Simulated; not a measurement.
Saddle point of CH₅ClF₂Si, closed shell (SiHClF₂ ([F][SiH]([F])[Cl]) + CH₄ → CH₄F₂Si ([CH3][SiH]([F])[F]) + HCl; bonds formed: Si1–C7, Cl2–H6; bonds broken: Si1–Cl2, H6–C7), PBE0-D4/def2-TZVP structure:

```csv
atom,x (Å),y (Å),z (Å)
Si1,-0.7160,0.3630,-0.6000
Cl2,-0.0748,2.0705,1.0505
F3,-0.8637,-0.8964,-1.5911
F4,-2.1075,0.2733,0.1407
H5,-0.3543,1.4010,-1.5601
H6,0.4670,0.4930,0.7442
C7,0.7536,-0.7027,0.3941
H8,1.3971,-0.8903,-0.4633
H9,1.4004,-0.5661,1.2706
H10,0.0981,-1.5451,0.6143
```

Energies are electronic, without zero-point energy. Barriers and step energies count from the start structure reached by relaxing down the imaginary mode; all methods use the PBE0-D4 structures, on which another method's saddle can fall below an end. Program: an electronic-structure code. Basis: def2-TZVPP, with def2-QZVPP for the basis limit. Cores are frozen in the correlated methods. B3LYP uses VWN-RPA correlation. Extrapolation: Hartree–Fock as exp(−7.88 √X), correlation as X^−2.97.

```
      method  barrier (kcal/mol)  step energy (kcal/mol)
       SPW92               45.37                   17.92
      PBE-D4               55.61                   20.14
     BLYP-D4               62.20                   20.60
   r2SCAN-D4               59.04                   21.64
      B97M-V               64.42                   21.95
     PBE0-D4               59.63                   20.52
    B3LYP-D4               64.89                   20.89
  r2SCAN0-D4               61.66                   21.58
    BHLYP-D4               69.87                   21.56
CAM-B3LYP-D4                   ?                   20.36
     wB97X-V               64.87                   20.81
     wB97M-V                   ?                   20.92
      B2PLYP               66.69                   21.19
    PBE-QIDH               63.36                   21.07
  RPA on PBE               67.35                   19.99
          HF                   ?                   23.11
         MP2               65.18                   21.39
        CCSD               69.71                   20.51
     CCSD(T)               66.79                   20.43
```

Question: Fill in the withheld barriers. (An estimate is asked for; the value comes from the calculation.)

Answer: The calculation gives: HF 84.15; CAM-B3LYP-D4 65.80; wB97M-V 63.40 kcal/mol. Each is the energy of the saddle less that of the start structure, by the same method.

For comparison, the barrier by CCSD(T) at an estimated basis limit (MP2 extrapolated from triple and quadruple zeta, plus CCSD(T) − MP2 in triple zeta) is 65.39 kcal/mol.

No T1 diagnostic of these runs exceeds 0.012.

Labels in which every atom is bracketed show which atoms are joined, not bond orders.

For scale, one of the runs: CCSD(T)/def2-TZVPP, 247 basis functions, launched by `dft run in.yaml --threads 8 --pin off --events-out ev --progress --plain --max-ram 19148MiB`. The run took 21 s on 8 CPU threads of an Intel Xeon 6975P-C (shared host), with 5.7 GiB of host memory at its peak.
